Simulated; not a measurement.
Dynamic dipole polarisability and lines of the actinium ion Ac21+, [Xe] 4f14. Calculated with a radial shooting solver on a logarithmic mesh with Libxc functionals: scalar-relativistic Kohn-Sham, exchange-only LDA, spin-polarised, spherical densities, finite nucleus; Fermi nuclear charge, rms radius of each element as measured or else 0.836 A^(1/3) + 0.57 fm. Time-dependent linear response with the Hartree and adiabatic exchange-only LDA kernel, continuum included through the Sternheimer equations, no spin-orbit coupling, so fine structure and intercombination lines are absent. Lines are the poles of the dipole polarisability below minus the highest occupied eigenvalue, found on a grid refined at the orbital gaps; the lowest seven at most are given, and weak or close lines can be missed. The first line takes the name of the lowest orbital gap if no other gap lies below it; otherwise a line is named after a gap within 0.6 % of it, if that gap stands alone.

photon energy (eV)  alpha (bohr^3)
0                           0.3065
29.036                      0.3197
87.109                      0.5108
145.18                     -0.8004
203.26                     0.05474
261.33                     0.01445

Lines (eV, oscillator strength): 128.99 (9.612 nm, 5p-5d), f = 5.34; 216.73 (5.721 nm, 5p-6s), f = 1.12; 278.76 (4.448 nm, unassigned), f = 0.936; 308.17 (4.023 nm, 5p-6d), f = 0.355; 353.68 (3.506 nm, unassigned), f = 0.181. Higher lines, where found, are left out when the end of the mesh affects them. Those listed give 87 % of the static polarisability (sum of f/w^2). Orbital energy gaps for comparison: 5p-5d 109.96 eV; 5p-6s 215.97 eV; 4f-5d 273.70 eV; 5p-6d 307.40 eV; 5p-7s 353.41 eV.

Time and hardware: the calculation behind this took 17 s on one thread (processor not recorded).
